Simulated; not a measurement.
Consider the ligand exchange at the In–Se bond: `C[Se][In]([F])[F]` + `CC(C)(C)N` → `CC(C)(C)[NH][In]([F])[F]` + `C[SeH]`.

Computed with an electronic-structure code on PBE0-D4/def2-TZVP structures; ΔE is electronic, products minus reactants. CCSD(T)/CBS is the MP2 limit (def2-TZVPP, def2-QZVPP) plus CCSD(T) − MP2 in def2-TZVPP, frozen cores. Functionals use def2-TZVPP. HSE06 is defined as in plane-wave codes. Elements past krypton have def2 core potentials. For In, Se outer-core shells are correlated without core-valence functions, which leaves a few kJ/mol of doubt a bond. Scalar relativity is left out up to krypton. Each species was taken in one conformer, which may not be the lowest.

(1) Is it downhill or uphill in electronic energy at CCSD(T)/CBS, and by how much? (An estimate is asked.)

(2) What do these levels give: r2SCAN-D4, CAM-B3LYP-D4, B2PLYP, HSE06, CAM-B3LYP, CCSD(T)/def2-TZVPP? (Estimate.)

Largest T1 diagnostic among the species: 0.015.

## Answers

(1) The program gave: Uphill: ΔE = +91.2 kJ/mol.

(2) Computed: r2SCAN-D4 99.0, CAM-B3LYP-D4 94.7, B2PLYP 97.8, HSE06 106.3, CAM-B3LYP 98.6, CCSD(T)/def2-TZVPP 87.6 kJ/mol.

From r2SCAN to r2SCAN0 (25 % exact exchange), in def2-TZVPP and without D4, ΔE moves by +4.8 kJ/mol. Leaving LDA and LC-ωPBE aside and taking each functional with its dispersion term where it has one, the values, not all of them listed here, spread over 9.9 kJ/mol, from BLYP-D4 to BHLYP-D4. LDA lies −9.7 kJ/mol from PBE without D4.

Wall-clock times of runs on species here (6 to 18 atoms): BLYP-D4/def2-TZVPP single point (4 runs), 1.4 to 3.2 s each on 2 to 4 threads, plus one NVIDIA H100 GPU for one of the runs; CCSD(T)/def2-TZVPP single point (4 runs), 17 s to 10 min each on 2 to 4 threads, plus one NVIDIA H100 GPU for one of the runs. The processor was Arm Neoverse V2 (where recorded). Some hosts and some GPUs were shared with other jobs. The program was a development build.
